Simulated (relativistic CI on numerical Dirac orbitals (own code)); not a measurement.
**Level scheme of Mt17+**

These numbers are calculated, not measured: Dirac-Coulomb-Breit CI, KLI orbitals optimised for each configuration, QED by a radiative potential, unscaled Slater integrals (own radial code, finite nucleus).

Configuration list (outside the closed core [Xe] 4f14 5d10 6p6): 5f⁶6s², 5f⁸, 5f⁷6s, 5f⁵6s²7s, 5f⁴6s²7s², 5f⁵6s²8s, 5f⁶7s². Levels of other configurations are missing.

The lowest level is 5f⁶6s² ⁵D0, with 43 % of that term; Hund's rules for 5f⁶6s² give ⁷F with J = 0, of which the calculation keeps J, while another term leads.

```
No.  Configuration  Term   J  E (cm⁻¹)   %  Landé g
  1         5f⁶6s²    ⁵D   0       0.0  43         
  2         5f⁶6s²    ⁵D   1   31664.9  50    1.497
  3         5f⁶6s²    ⁷F   2   51263.0  48    1.385
  4         5f⁶6s²    ³H   6   61825.8  20    1.086
  5         5f⁶6s²    ⁷F   3   62322.5  43    1.311
  6         5f⁶6s²    ⁷F   4   69874.7  36    1.275
  7         5f⁶6s²    ⁷F   5   72960.4  26    1.232
  8         5f⁶6s²    ⁷F   0   74872.4  61         
  9         5f⁶6s²    ³F   2   88140.5  26    1.039
 10         5f⁶6s²    ⁷F   6   90376.6  25    1.112
 11         5f⁶6s²    ⁷F   3   94087.1  27    1.041
 12         5f⁶6s²    ⁷F   1   94745.4  38    1.277
 13         5f⁶6s²    ⁷F   4  100485.7  30    1.057
 14         5f⁶6s²    ⁷F   5  102451.2  30    1.060
 15         5f⁶6s²    ⁵L   7  103133.1  36    1.028
 16         5f⁶6s²    ⁵D   2  107826.9  37    1.168
 17         5f⁶6s²    ³H   5  111428.2  18    1.063
 18         5f⁶6s²    ³M  10  113259.9  34    1.056
 19         5f⁶6s²    ³F   3  114034.0  20    1.069
 20         5f⁶6s²    ⁵L   8  114125.3  29    1.041
 21         5f⁶6s²    ⁵H   4  115134.9  28    1.043
 22         5f⁶6s²    ⁵G   2  116936.2  32    1.112
 23         5f⁶6s²    ⁵L   6  117814.0  16    1.087
 24         5f⁶6s²    ⁵L   9  121060.5  30    1.063
 25         5f⁶6s²    ⁵H   4  122506.6  20    1.015
 26         5f⁶6s²    ⁵G   3  123104.3  19    1.098
 27         5f⁶6s²    ³H   5  124207.4  23    1.065
 28         5f⁶6s²    ⁵K   6  125746.3  25    1.062
 29         5f⁶6s²    ⁵I   7  127165.0  21    1.063
 30         5f⁶6s²    ⁵I   6  129753.3  20    1.058
 31         5f⁶6s²    ⁵D   0  130016.3  67         
 32         5f⁶6s²    ⁵K   8  130750.0  25    1.040
 33         5f⁶6s²    ³H   4  130971.5  23    1.010
 34         5f⁶6s²    ⁵G   3  134621.9  28    1.066
 35         5f⁶6s²    ⁵K   5  134690.4  26    1.023
 36         5f⁶6s²    ⁵H   7  136285.7  20    1.091
 37         5f⁶6s²    ⁵F   1  137289.8  34    0.762
 38         5f⁶6s²    ⁵G   2  137478.9  41    0.858
 39         5f⁶6s²    ³H   6  139287.1  22    1.095
 40         5f⁶6s²    ³F   4  140317.9  28    1.119
 41         5f⁶6s²    ⁵I   8  142310.9  35    1.130
 42         5f⁶6s²    ³F   3  143295.5  23    1.076
 43         5f⁶6s²    ⁵G   2  144575.6  28    1.019
 44         5f⁶6s²    ³H   5  147490.8  33    1.080
 45         5f⁶6s²    ⁵L  10  149666.1  41    1.051
```

Energies count from the lowest computed level.

The mean weight of the leading LS term, summed over parents, in these 45 levels is 31 %, and that of the leading jj configuration (from the same eigenvectors) 71 %, so jj coupling describes them better and the LS labels are nominal.

At this charge energies of transitions that change n are usually good to better than 1 %, and those within a shell (Δn = 0) to a few per cent. Terms inside the open d or f shell come out 10 to 20 % too wide with unscaled integrals.

LS names give the leading component of a level, which can be under half, so a name can repeat, a term be missing and a line seem to break the LS rules.

The run behind this took 1.5 s on one thread (processor not recorded).
